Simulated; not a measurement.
A set of 12 reactions (substitution), with CCSD(T)/CBS values in kJ/mol:

```json
{"reaction": "`COC(O)Cl` + H–F → `OC(F)Cl` + CH₃OH", "ΔE": "17.7"}
{"reaction": "`CC(Cl)Br` + HBr → `ClC(Br)Br` + CH₄", "ΔE": "46.5"}
{"reaction": "`BO[CH2][AlH2]` + H–F → `BOCF` + `[AlH3]`", "ΔE": "42.2"}
{"reaction": "`CC(C)(C#N)C#N` + `OCO` → `N#COCO` + `CC(C)C#N`", "ΔE": "57.1"}
{"reaction": "`BCB(C)O` + NH₃ → `CB(O)CN` + BH₃", "ΔE": "116.9"}
{"reaction": "`C=C([SiH3])NC` + H–F → `C=C(F)[SiH3]` + CH₃NH₂", "ΔE": "43.8"}
{"reaction": "`C=C([SiH3])NC` + NH₃ → `C=C(N)NC` + SiH₄", "ΔE": "30.8"}
{"reaction": "`NC[SiH2]F` + `NCN` → `NCNCN` + `F[SiH3]`", "ΔE": "39.9"}
{"reaction": "`BC(B)[SiH3]` + CH₃OH → `BC([SiH3])OC` + BH₃", "ΔE": "144.7"}
{"reaction": "`C#CCCCl` + H₂Te → `ClC[TeH]` + `C#CC`", "ΔE": "8.7"}
{"reaction": "`C[Si](O)([SiH3])Cl` + `CC(C)S` → `CSC(C)C` + `O[SiH]([SiH3])Cl`", "ΔE": "59.9"}
{"reaction": "`[SiH3]C[CH2][GeH3]` + `[AsH3]` → `[SiH3]CC[AsH2]` + GeH₄", "ΔE": "13.5"}
```

Gas-phase electronic energies from the program, PBE0-D4/def2-TZVP geometries. CCSD(T)/CBS is the MP2 limit (def2-TZVPP, def2-QZVPP) plus CCSD(T) − MP2 in def2-TZVPP, frozen cores. This one scheme is used for every species. DFT in def2-TZVPP. B3LYP here is the variant with VWN-RPA as its local correlation; programs differ in this. Elements past krypton have def2 core potentials. For As, Br, Ge, Te outer-core shells are correlated without core-valence functions, which leaves a few kJ/mol of doubt a bond. Scalar relativity is left out up to krypton. One conformer a species, not always the lowest.

Q: Give the mean, mean absolute and largest difference (level minus CCSD(T)/CBS, kJ/mol) for: PBE-D4, r2SCAN-D4, PBE0-D4, B3LYP-D4, ωB97X-V, ωB97M-V, PBE, r2SCAN, B3LYP, SCS-MP2/def2-TZVPP, CCSD(T)/def2-TZVPP, HF/def2-QZVPP, HF/CBS(def2), MP2/CBS(def2). (An estimate is asked.)

A: The calculation gave: 
| level | mean | mean absolute | largest |
| --- | --- | --- | --- |
| PBE-D4 | -5.0 | 6.2 | -22.4 |
| r2SCAN-D4 | -4.5 | 6.8 | -21.6 |
| PBE0-D4 | -3.1 | 4.5 | -17.9 |
| B3LYP-D4 | -6.4 | 6.6 | -17.9 |
| ωB97X-V | -6.3 | 7.7 | -17.1 |
| ωB97M-V | -3.5 | 5.2 | -10.3 |
| PBE | -6.8 | 7.9 | -25.9 |
| r2SCAN | -5.1 | 7.4 | -22.6 |
| B3LYP | -9.2 | 9.5 | -23.3 |
| SCS-MP2/def2-TZVPP | -2.8 | 3.6 | -8.8 |
| CCSD(T)/def2-TZVPP | -1.7 | 3.5 | -7.4 |
| HF/def2-QZVPP | -11.7 | 16.2 | -38.9 |
| HF/CBS(def2) | -11.7 | 16.2 | -38.8 |
| MP2/CBS(def2) | 3.3 | 5.2 | 13.4 |

The largest T1 diagnostic in the set is 0.014, for `BO[CH2][AlH2]` (customary mark 0.02).

CCSD(T)/CBS is a level of theory with its own doubt, and the functionals carry their triple-zeta basis error, so these figures describe this set and don't rank the functionals.

Wall-clock times of runs on species here (2 to 15 atoms): PBE-D4/def2-TZVPP single point (42 runs), 0.2 to 4.4 s each on 2 to 4 threads, plus one NVIDIA H100 GPU for 2 of the runs; B97M-V/def2-TZVPP single point (34 runs), 0.45 to 18 s each on 2 to 4 threads, plus one NVIDIA H100 GPU for one of the runs; wB97M-V/def2-TZVPP single point (42 runs), 0.55 to 20 s each on 2 to 4 threads, plus one NVIDIA H100 GPU for 2 of the runs; PBE0-D4/def2-TZVP vibrational analysis (34 runs), 1.2 s to 4.4 min each on 2 to 4 threads, plus one NVIDIA H100 GPU for one of the runs. They ran on various AMD EPYC, Arm Neoverse and Intel Xeon processors (where recorded). Some hosts and some GPUs were shared, and the program was a development build.
